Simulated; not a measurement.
Family: Ge29H36 with surface Ge-H replaced by Ge-F. Gas-phase values, no solvent. Each species was relaxed from one start; no search for lower structures was made at this level. All members: neutral, multiplicity 1. Level: PBE-D3(BJ)/def2-SVP.  The ionisation energy is E(N − 1 electrons) − E(N electrons) at the parent's geometry.

```tsv
species	k (number of F groups)	vertical ionisation energy (Delta-SCF) (eV)
Ge29H36 nanodot	0	7.20
Ge29H35(F)1 nanodot, groups spread as far apart as possible	1	7.26
Ge29H32(F)4 nanodot, groups spread as far apart as possible	4	7.40
Ge29H30(F)6 nanodot, groups spread as far apart as possible	6	withheld
Ge29H27(F)9 nanodot, groups spread as far apart as possible	9	7.64
Ge29H24(F)12 nanodot, groups spread as far apart as possible	12	7.77
```

Q: Fit vertical ionisation energy (Delta-SCF) = a + b·x to the 5 complete rows by least squares, with x = k, the number of F groups. Give a, b and the rms residual, and predict the withheld value.

A: Means of the 5 rows: x̄ = 5.2, ȳ = 7.454 eV. Σ(x − x̄)² = 106.8 and Σ(x − x̄)(y − ȳ) = 5.056, so b = 0.047 and a = ȳ − b·x̄ = 7.210 eV. The rms residual is 0.006 eV. At x = 6 the line gives 7.49 eV. The run for Ge29H30(F)6 nanodot, groups spread as far apart as possible gave 7.49 eV, so the line is off by 0.00 eV, within twice the rms residual.

Codes: unnamed code.
